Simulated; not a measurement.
Values are calculated unless marked as measured or tabulated.
Ho2+, 65 electrons, occupied as [Kr] 4d10 4f11 5s1.5 5p6 6p0.5 (fractional occupations, a model configuration).

Level of theory: scalar-relativistic Kohn-Sham, PBEsol, spin-polarised, spherical densities, point nucleus; open shells are filled with parallel spins first (spin-orbit coupling, left out, can overturn this in heavy ions) (a radial shooting solver on a logarithmic mesh with Libxc functionals).

Energy parts (eV):
part                      energy
total                 -343153.05
kinetic                371128.50
electron-nucleus      -839968.00
Hartree                132917.46
exchange-correlation    -7231.01

Orbitals (lengths in bohr, moments of r in powers of bohr; r(max) is where P^2 peaks):
orbital,occ.,eigenvalue (eV),r(max)
1s up,1,-55497.00,0.01312
1s down,1,-55496.94,0.01312
2s up,1,-9297.977,0.07463
2s down,1,-9297.901,0.07463
2p up,3,-8239.790,0.06061
2p down,3,-8239.723,0.06061
3s up,1,-2090.681,0.2113
3s down,1,-2089.399,0.2113
3p up,3,-1767.381,0.2078
3p down,3,-1766.101,0.2077
3d up,5,-1357.039,0.1696
3d down,5,-1356.047,0.1695
4s up,1,-428.2064,0.4838
4s down,1,-425.5023,0.4838
4p up,3,-321.8461,0.5056
4p down,3,-319.1669,0.5056
4d up,5,-178.2543,0.5231
4d down,5,-175.5833,0.5231
4f up,7,-22.2543,0.5235
4f down,4,-19.7724,0.5245
5s up,1,-69.2013,1.130
5s down,0.5,-67.4037,1.135
5p up,3,-44.0900,1.288
5p down,3,-42.6830,1.298
6p up,0.5,-11.7616,3.682
6p down,0,-10.8957,3.636

The highest occupied level is 6p up at -11.762 eV. Spin moment in Bohr magnetons: 4. Summed over all electrons, <r^2> = 44.88 bohr^2, which gives a Langevin (diamagnetic) susceptibility term of -35.5 x 10^-6 cm^3/mol. The density falls to 0.001 e/bohr^3 at r = 3.92 bohr.

Run time: the calculation behind this took 0.44 s of wall time on one thread (processor not recorded).
